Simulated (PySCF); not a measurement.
C4H10O, charge +1, doublet, geometry from GFN2-xTB (a state made from the parent by changing its charge; the spin is typed, not shown lowest). Base run: M06L/STO-3G in PySCF.

Input for PySCF:
```python
from pyscf import gto, scf, dft

mol = gto.M(
    atom='''
C    -2.35982969   -0.03023635    0.13916635
C    -0.97011987    0.00027248   -0.40685575
C     0.09692071   -0.53950406    0.56070054
C     1.45683769   -0.39082859   -0.09074227
O     1.77147372    0.95186914   -0.13961120
H    -2.76897938   -1.04563552    0.20110872
H    -3.03834302    0.48591634   -0.54588573
H    -2.40990028    0.39659707    1.13937189
H    -0.62619785    1.03693804   -0.58850743
H    -0.93117855   -0.49041316   -1.38693177
H     0.07997256    0.02408467    1.49361956
H    -0.12117966   -1.58875650    0.77466880
H     1.48827799   -0.85532211   -1.09316915
H     2.20739124   -0.94983897    0.50690880
H     2.60549408    1.13325596   -0.59790727
''',
    basis='sto-3g',
    charge=1,
    spin=1,
    verbose=4,
)

mf = dft.UKS(mol)
mf.xc = 'm06l'
mf.kernel()
```

The base run was repeated with changes; each row names its change, and settings that it needs were set with it.

```csv
change,ΔE vs base (µEh),grid points,electrons on the grid
base,0.0,168640,41.00007
grids.level = 1,1739,50624,40.99987
grids.radi_method = gauss_chebyshev,0.1,164896,41.00007
small_rho_cutoff = 0,0.0,168640,41.00007
grids.level = 5,29.9,450296,41.00000
"grids.atom_grid = (50, 194)",-124,99216,40.99997
grids.prune = off,0.5,264256,41.00007
grids.radi_method = mura_knowles,-0.5,161512,41.00007
grids.level = 7,31.4,934400,41.00000
"grids.atom_grid = (30, 110)",1909,36960,40.99931
"grids.atom_grid = (99, 590)",29.0,488664,41.00000
```

Open shells are given as the SCF converged; they aren't shown to be the lowest states, and a large step between rows can be another state.
